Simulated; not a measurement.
Reactions of `NB(O)NCF`.

Calculated with an electronic-structure code (gas phase, PBE0-D4/def2-TZVP geometries, no zero-point term in ΔE). CBS: MP2 limit from def2 TZ/QZ plus the TZ coupled-cluster correction, frozen cores. This one scheme is used for every species, atoms too. Functionals use def2-TZVPP. Open shells (•) are unrestricted, without spin–orbit coupling. Spin–orbit coupling would lower the free atoms: a little for B, C, F, O. Elements past krypton have def2 core potentials. Bonds to I, Te are less sure, by a few kJ/mol each and by 10 to 20 or more in all where they break to atoms, as the def2 sets lack core-valence functions. One conformer a species, not always the lowest.

```json
{"reaction": "`NB(O)NCF` + H–F → `NB(O)F` + `NCF`", "PBE-D4 (kJ/mol)": "-56", "ωB97X-V (kJ/mol)": "-61", "B2PLYP (kJ/mol)": "-64", "r2SCAN-D4 (kJ/mol)": "-63"}
{"reaction": "`NB(O)NCF` + NH₃ → `NB(N)O` + `NCF`", "PBE-D4 (kJ/mol)": "2", "ωB97X-V (kJ/mol)": "0", "B2PLYP (kJ/mol)": "-1", "r2SCAN-D4 (kJ/mol)": "1"}
{"reaction": "`NB(O)NCF` + H₂ → `CNB(N)O` + H–F", "PBE-D4 (kJ/mol)": "-54", "ωB97X-V (kJ/mol)": "-55", "B2PLYP (kJ/mol)": "-61", "r2SCAN-D4 (kJ/mol)": "-52"}
{"reaction": "`NB(O)NCF` → B• + C• + F• + 6 H• + 2 N• + O•", "PBE-D4 (kJ/mol)": "4957", "ωB97X-V (kJ/mol)": "4828", "B2PLYP (kJ/mol)": "4777", "r2SCAN-D4 (kJ/mol)": "4816"}
{"reaction": "`NB(O)NCF` + H₂Te → `NB(O)[TeH]` + `NCF`", "PBE-D4 (kJ/mol)": "36", "ωB97X-V (kJ/mol)": "45", "B2PLYP (kJ/mol)": "43", "r2SCAN-D4 (kJ/mol)": "43"}
{"reaction": "`NB(O)NCF` + `C1=CC1` → `NB(O)C1C=C1` + `NCF`", "PBE-D4 (kJ/mol)": "70", "ωB97X-V (kJ/mol)": "75", "B2PLYP (kJ/mol)": "75", "r2SCAN-D4 (kJ/mol)": "75"}
{"reaction": "`NB(O)NCF` + HI → `FCI` + `NB(N)O`", "PBE-D4 (kJ/mol)": "20", "ωB97X-V (kJ/mol)": "27", "B2PLYP (kJ/mol)": "21", "r2SCAN-D4 (kJ/mol)": "22"}
{"reaction": "`NB(O)NCF` → `[CH]F` + `NB(N)O`", "PBE-D4 (kJ/mol)": "392", "ωB97X-V (kJ/mol)": "380", "B2PLYP (kJ/mol)": "371", "r2SCAN-D4 (kJ/mol)": "395"}
{"reaction": "`NB(O)NCF` + HCl → `NB(O)Cl` + `NCF`", "PBE-D4 (kJ/mol)": "-21", "ωB97X-V (kJ/mol)": "-17", "B2PLYP (kJ/mol)": "-18", "r2SCAN-D4 (kJ/mol)": "-20"}
{"reaction": "`NB(O)NCF` + `FCI` → `FCC(F)I` + `NB(N)O`", "PBE-D4 (kJ/mol)": "-5", "ωB97X-V (kJ/mol)": "-8", "B2PLYP (kJ/mol)": "-7", "r2SCAN-D4 (kJ/mol)": "-9"}
```

Give the CCSD(T)/CBS values in the same order. (Best estimate.)

Computed: -53, 2, -69, 4806, 39, 72, 18, 370, -15, -14 kJ/mol.

Largest T1 diagnostic: 0.018, for `[CH]F`.

Wall-clock times of runs on species here (2 to 12 atoms): PBE0-D4/def2-TZVPP single point (18 runs), 0.05 to 2.8 s each; PBE-D4/def2-TZVPP single point (18 runs), 0.1 to 2.5 s each; r2SCAN-D4/def2-TZVPP single point (18 runs), 0.2 to 4.8 s each; PBE0-D4/def2-TZVP relaxation (18 runs), 0.15 to 42 s each; CCSD(T)/def2-TZVPP single point (18 runs), 0.1 s to 3.2 min each; PBE0-D4/def2-TZVP vibrational analysis (17 runs), 0.15 s to 2.5 min each. They ran on 2 to 4 threads of various AMD EPYC, Arm Neoverse and Intel Xeon processors (where recorded). Some hosts were shared, and the program was a development build.
